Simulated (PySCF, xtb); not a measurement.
Pt(Cp)(Me)3 (C8H14Pt), SMILES [CH3][Pt+]([CH3])[CH3].c1cc[cH-]c1 (of its parts, which are bonded in the computed structure), neutral, multiplicity 1.

GFN2-xTB in xtb at its own geometry gives an orbital gap of 3.32 eV and a dipole moment of 1.06 D.

Geometry optimised at B3LYP-D3(BJ)/def2-SVP. The geometry has at least one imaginary mode, so it is a saddle point at that level. The spin state was assumed, not searched. The isomer is the one that the SMILES or the coordinates give; other isomers of the formula were not compared. The def2 effective core potentials stand for the cores of Pt; spin–orbit coupling is left out.

Q: What does M06-2X/def2-SVP (PySCF) give? (The exact figures need the calculation; the answer reports its results.)

A: gap 7.75 eV (levels -7.27 and 0.48 eV), dipole 0.24 D.
